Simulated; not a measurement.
Reactions of `BC(C)O[SiH3]`.

Computed with an electronic-structure code on PBE0-D4/def2-TZVP structures; ΔE is electronic, products minus reactants. CCSD(T)/CBS is the MP2 limit (def2-TZVPP, def2-QZVPP) plus CCSD(T) − MP2 in def2-TZVPP, frozen cores. This one scheme is used for every species. DFT in def2-TZVPP. For Ge outer-core shells are correlated without core-valence functions, which leaves a few kJ/mol of doubt a bond. Scalar relativity is left out up to krypton. Each species was taken in one conformer, which may not be the lowest. Close contacts that the SMILES don't draw, and that count in the energies: Cl···B 2.11 Å in `B[C](F)(Cl)[GeH3]`; O···B 1.81 Å in `BC(O)(F)Cl`.

| reaction | PBE0-D4 (kcal/mol) | B2PLYP (kcal/mol) | r2SCAN-D4 (kcal/mol) | CCSD/CBS(def2) (kcal/mol) | CCSD(T)/CBS(def2) (kcal/mol) |
| --- | --- | --- | --- | --- | --- |
| `BC(C)O[SiH3]` + `C[O][Al]([Cl])[Cl]` → `B[O][Al]([Cl])[Cl]` + `CC(C)O[SiH3]` | -51.3 | -52.8 | -52.3 | -53.1 | -53.1 |
| `BC(C)O[SiH3]` + `C[C](F)(Cl)[GeH3]` → `B[C](F)(Cl)[GeH3]` + `CC(C)O[SiH3]` | -6.4 | -5.0 | -6.8 | -3.3 | -4.7 |
| `BC(C)O[SiH3]` + `O[C]1([AlH2])CC1` → `B[C]1([AlH2])CC1` + `CC(O)O[SiH3]` | -20.7 | -20.8 | -21.3 | -20.9 | -21.4 |
| `BC(C)O[SiH3]` + `CO[SiH]([SiH3])Cl` → `BO[SiH]([SiH3])Cl` + `CC(C)O[SiH3]` | -48.7 | -50.1 | -49.5 | -50.4 | -50.5 |
| `BC(C)O[SiH3]` → `B[SiH](C)CO` | 19.1 | 23.5 | 21.0 | 22.7 | 22.1 |
| `BC(C)O[SiH3]` + `OC(O)(F)Cl` → `BC(O)(F)Cl` + `CC(O)O[SiH3]` | 4.7 | 4.5 | 4.1 | 5.6 | 4.5 |
| `BC(C)O[SiH3]` + `BS` → `BSB` + `CCO[SiH3]` | -18.4 | -19.2 | -18.4 | -18.7 | -18.8 |
| `BC(C)O[SiH3]` + `S[S][GeH3]` → `CS[S][GeH3]` + `BCO[SiH3]` | -1.2 | -1.2 | -1.4 | -0.2 | -0.5 |
| `BC(C)O[SiH3]` + `OC(F)F` → `BC(F)F` + `CC(O)O[SiH3]` | 11.0 | 9.9 | 10.9 | 9.7 | 10.0 |
| `BC(C)O[SiH3]` + `O[SiH]([SiH3])Cl` → `BO[SiH]([SiH3])Cl` + `CCO[SiH3]` | -33.4 | -35.9 | -34.2 | -34.6 | -34.4 |

Largest T1 diagnostic: 0.015, for `BS`.

Wall-clock times of runs on species here (5 to 15 atoms): PBE0-D4/def2-TZVPP single point (23 runs), 0.55 to 11 s each on 2 to 4 threads; CCSD(T)/def2-QZVPP single point, 12 s on 2 threads; PBE0-D4/def2-TZVP relaxation (23 runs), 4.1 s to 2.2 min each on 2 to 4 threads, plus one NVIDIA H100 GPU for one of the runs; PBE0-D4/def2-TZVP vibrational analysis (17 runs), 8 s to 4.1 min each on 2 to 4 threads. They ran on various AMD EPYC, Arm Neoverse and Intel Xeon processors (where recorded). Some hosts and some GPUs were shared, so the times are rough. The program was a development build.
